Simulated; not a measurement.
Input (wB97X/def2-TZVPD), a single point on BeCl2 at a bent geometry (the free molecule is linear at equilibrium):

Input:
```yaml
crystal:
  periodic: [false, false, false]
  atoms:
    - {symbol: Be, position_ang: [-0.16099011, -0.75330412, -0.36115324]}
    - {symbol: Cl, position_ang: [1.23338061, 0.37934056, -1.10525381]}
    - {symbol: Cl, position_ang: [-1.19550058, -0.20209253, 1.19023104]}
basis:
  gaussian:
    orbitals: def2-TZVPD
hamiltonian:
  xc: {name: wB97X}
```

End of the output:

```
integrals: 0.05 GiB planned
735 factors; their error is unknown
integrals: 0.09 GiB planned
185 factors; integrals over basis functions are off by at most 3.1e-5 eV
mean field: 0.43 GiB planned
mean field evaluation 1: about -25448.5861 eV, gradient 2.1e1 eV
mean field evaluation 2: about -25449.5615 eV, gradient 1.6e1 eV
mean field evaluation 4: about -25450.0918 eV, gradient 4.4e-1 eV
mean field evaluation 8: about -25450.1280 eV, gradient 6.7e-2 eV
mean field evaluation 16: about -25450.1280 eV, gradient 4.5e-5 eV
mean field -25450.12801424 eV, -935.2749538069 hartree, gradient 4.5e-5 eV, S^2 0.000000; 0 other end points of the search recorded, 0 dependent functions left out
reference -25450.12796115 eV, -935.2749518558 hartree; 19, 19 occupied and 95, 95 virtual orbitals, 735 factors
Total energy: -25450.12796115 eV, -935.2749518558 hartree
```
